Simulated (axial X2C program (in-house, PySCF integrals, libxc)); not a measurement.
Spin–orbit effects down a group: molecules with Na (ions), HF

Calculated with an in-house all-electron X2C program for linear molecules (integrals from PySCF), spin-free (one-electron X2C) or two-component (2c: spin–orbit coupling with atomic mean-field Coulomb and Gaunt terms, which also bring small scalar terms), in Dyall basis sets with cores contracted in-house; open shells are unrestricted.

Basis sets: At dyall-acv3z, Br dyall-acv3z, Cl dyall-av3z, F dyall-av3z, I dyall-acv3z, Na dyall-av3z.

```
molecule   spin-free state  Re (Å)  ωe (cm⁻¹)  De (eV)  2c state  Re 2c (Å)  ωe 2c (cm⁻¹)  De 2c (eV)
    NaF⁻  M_S = 1/2, Λ = 0   1.984      460.2     2.18   Ω = 1/2      1.984         460.1        2.18
   NaCl⁻  M_S = 1/2, Λ = 0   2.517      269.2     1.31   Ω = 1/2      2.518         269.1        1.31
   NaBr⁻  M_S = 1/2, Λ = 0   2.693      210.7     1.12   Ω = 1/2      2.694         210.4        1.11
    NaI⁻                 ?       ?          ?        ?         ?          ?             ?           ?
   NaAt⁻  M_S = 1/2, Λ = 0   3.056      155.0     0.81   Ω = 1/2      3.080         149.2        0.79
```

**Question.** Estimate the 2c Re and ωe of NaI⁻ as the mean of its neighbours in the table.

**Answer.** Re ≈ 2.887 Å, ωe ≈ 179.8 cm⁻¹. The HF runs give the row below, so the estimate misses by -0.077 Å and 10.2 cm⁻¹.

```json
{"molecule": "NaI⁻", "spin-free state": "M_S = 1/2, Λ = 0", "Re (Å)": "2.961", "ωe (cm⁻¹)": "170.4", "De (eV)": "0.88", "2c state": "Ω = 1/2", "Re 2c (Å)": "2.964", "ωe 2c (cm⁻¹)": "169.6", "De 2c (eV)": "0.88"}
```

Fragments in 2c: Na + F-, Cl- + Na, Br- + Na, I- + Na, At- + Na. Each entry is the lowest single determinant of a limited PBE0 search at one distance. De goes to single-determinant-based atoms at the same level (for ions the charge split of lowest energy) and is withheld (n/a) where an atom does not fit its ground term or J level. Main or longest-lived isotopes.

Timing: 10 timed runs behind this (inputs of 2 atoms) took 1.2 to 19 s of wall time each (median 3.7 s), on one thread of Arm Neoverse V1 or Arm Neoverse V2 (where recorded). Some hosts were shared with other jobs.
